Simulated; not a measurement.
The rhenium ion Re+, configuration [Xe] 4f14 5d5 6s1. All-electron calculation, Dirac Kohn-Sham, B86b exchange with PBE correlation, spin-unpolarised, spherical densities, finite nucleus; open shells fill j = l - 1/2 first; Fermi nuclear charge, rms radius 5.3698 fm. Program: a radial shooting solver on a logarithmic mesh with Libxc functionals.

Spin-orbit splittings of the eigenvalues, e(l+1/2) - e(l-1/2), with zeta = 2 splitting/(2l+1) and mean radii in bohr:

shell,occ.,splitting (eV),zeta (eV),<r> j=l-1/2,<r> j=l+1/2
2p,6,1440,959.9,0.06246,0.07054
3p,6,312.7,208.5,0.1870,0.2019
3d,10,67.87,27.15,0.1765,0.1811
4p,6,72.93,48.62,0.4450,0.4784
4d,10,13.48,5.390,0.4934,0.5047
4f,14,2.511,0.7174,0.5763,0.5852
5p,6,10.93,7.288,1.139,1.241
5d,5,0.9153,0.3661,1.823,1.894
6p,0,0.8573,0.5715,3.600,3.920

Timing: the run behind this took 0.22 s (wall time) on one thread (processor not recorded).
